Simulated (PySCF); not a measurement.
Isomers of C2H11NSi3, from PySCF 2.14.0, PBE0-D3(BJ)/def2-SVP geometry optimisation, gas phase. One conformer each, no zero-point energy, no frequencies.

Question: Which is lower in electronic energy at this level?
A. `[SiH3:1][NH:2][SiH:3]1[CH2:4][SiH2:5][CH2:6]1` with Si1–N2–Si3–C4 -28°: A = 3144, B = 1130, C = 1034 MHz, dipole 1.12 D
B. `[CH3:1]/[N:2]=[CH:3]/[SiH:4]([SiH3:5])[SiH3:6]` with N2–C3–Si4–Si5 -8°: A = 1901, B = 1115, C = 793.6 MHz, dipole 1.84 D

Answer: A. That is `[SiH3]N[SiH]1C[SiH2]C1`, 55.7 kcal/mol below the other.

| SMILES | mapped SMILES | E (Eh) | relative (kcal/mol) | relative (kJ/mol) | dipole (D) |
| --- | --- | --- | --- | --- | --- |
| [SiH3]N[SiH]1C[SiH2]C1 | [SiH3:1][NH:2][SiH:3]1[CH2:4][SiH2:5][CH2:6]1 | -1005.22066 | 0.0 | 0.0 | 1.12 |
| C/N=C/[SiH]([SiH3])[SiH3] | [CH3:1]/[N:2]=[CH:3]/[SiH:4]([SiH3:5])[SiH3:6] | -1005.13194 | 55.7 | 232.9 | 1.84 |

As drawn, the lower has a four-membered ring and an N–H bond, which the higher lacks; the higher has a C=N bond and an Si–Si bond, which the lower lacks.

Timing: of two timed runs behind this (PBE0-D3(BJ)/def2-SVP geometry optimisation; inputs of 17 atoms), the shorter took 4.2 min of wall time and the longer 4.3 min, on one thread of Arm Neoverse N1 (where recorded). Some hosts were shared, so the times are rough.
